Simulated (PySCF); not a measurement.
Isomers of C9H7N, one conformer each; single-point electronic energies without zero-point terms and without any empirical dispersion term.

Level: CAM-B3LYP/def2-SVPD in PySCF, non-relativistic, each on one gas-phase PBE0-D3(BJ)/def2-SVP geometry that isn't relaxed in the solvent. The solvent is an IEF-PCM continuum (Bondi radii, 1.10 Å for H, scaled by 1.2). Specific hydrogen bonds and non-electrostatic terms are outside this model.

```tsv
isomer	relative energy, gas (kcal/mol)	dipole (D)
`N#C/C=C/c1ccccc1`	0.0	5.48
`C#CC#CCn1cccc1`	74.7	1.60
```

**Question.** How do the relative energies look in chloroform (ε = 4.711)?

**Answer.** 
```
            isomer  relative energy, solvent (kcal/mol)  E(solvent) − E(gas) (kcal/mol)  dipole in solvent (D)
`N#C/C=C/c1ccccc1`                                  0.0                            -6.1                   6.68
  `C#CC#CCn1cccc1`                                 75.9                            -4.9                   2.09
```

The order is unchanged. Conformers: `[N:1]#[C:2]/[CH:3]=[CH:4]/[c:5]1[cH:6][cH:7][cH:8][cH:9][cH:10]1` with C3–C4–C5–C6 1°; `[CH:1]#[C:2][C:3]#[C:4][CH2:5][n:6]1[cH:7][cH:8][cH:9][cH:10]1` with C4–C5–N6–C7 86°. `N#C/C=C/c1ccccc1` gains most from the continuum, and it has the largest gas-phase dipole. The gains span 1.2 kcal/mol, the gas-phase energies 74.7 kcal/mol.

Run times: 4 timed runs behind this (TDDFT CAM-B3LYP/def2-SVPD; inputs of 17 atoms) took 52 s to 4.6 min of wall time each, on one thread of Arm Neoverse V1 (where recorded). Some hosts were shared with other jobs.
